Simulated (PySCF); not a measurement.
## UHF on At (astatine, neutral)

Configuration: [Xe] 4f14 5d10 6s1 6p6, 2S determinant (an excited configuration). Computed with PySCF 2.14 in aug-cc-pwCVTZ-PP with ECP60MDF, with scalar relativity through the core potential.

```json
{
  "Total energy": "-260.819552 hartree",
  "One-electron energy": "-452.4439 hartree",
  "Hartree (Coulomb) energy": "209.7876 hartree",
  "Exchange energy": "-18.1633 hartree",
  "⟨S²⟩": "0.7870",
  "⟨L²⟩": "0.000",
  "Sum of ⟨r⟩": "36.15 bohr",
  "Sum of ⟨r²⟩": "73.00 bohr²"
}
```

```csv
shell,electrons,mean orbital energy (eV),"rms radius, mean of both spins (bohr)"
5s α,1,-214.96,0.852
5s β,1,-214.31,0.852
5p α,3,-141.15,0.959
5p β,3,-140.80,0.959
5d α,5,-51.883,1.20
5d β,5,-51.343,1.20
6s α,1,-28.442,2.11
6p α,3,-11.873,2.81
6p β,3,-9.193,2.81
```

Energies and moments cover only the electrons outside the core potential. Spin-orbit coupling, which splits the p, d and f shells strongly at this Z, is absent.
